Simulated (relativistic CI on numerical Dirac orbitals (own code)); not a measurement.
# Db³⁺: what numerical and physical settings do to a radial Dirac CI calculation

Reference input:

```
atom Db  Z=105  charge=3  electrons=102
nucleus A=268  rms_radius_fm=5.9599
hamiltonian dirac-coulomb  breit=on  qed=on  c_scale=1
orbitals kli  potential=per-configuration
slater_scale 1
correlation none
mixing on
grid step=0.0125 r_max=80.9
scf mixing=0.4 start=green max_iterations=150 tolerance=2e-08 node_fill=0.05
configurations
  [Rn] 5f14 6d2
  [Rn] 5f14 7s2
end
```

Computed lowest total energy -39590.35550 Ha, first excitation 7478.5 cm⁻¹, 26 SCF steps. Runs with settings changed; * marks those that are bad on purpose (the QED terms keep the true α when c is scaled):

| Changed | Outcome | Lowest level | ΔE (Ha) | First excitation (cm⁻¹) | SCF steps | Message |
| --- | --- | --- | --- | --- | --- | --- |
| iteration limit 30 | converged | 6d2 3F_2 | 0 | 7478.5 | 26 |  |
| QED terms off, start potential bare | converged | 6d2 3F_2 | -44.4 | 7456.6 | 47 |  |
| Breit term off | converged | 6d2 3F_2 | -61.7 | 7727.8 | 26 |  |
| speed of light × 2 | converged | 6d2 3F_2 | 3630 | 2001.9 | 24 |  |
| nuclear radius 5959.9476 fm * | converged | 6d2 3F_2 | 22600 | 1444.1 | 24 |  |
| Slater scale 0 * | converged | 6d2 3F_2 | 0.0221 | 5.1 | 26 |  |

With so few configurations and no correlation, terms lie too far apart (by 10 to 50 % near neutrality), their order can be wrong, and levels of other configurations are missing.
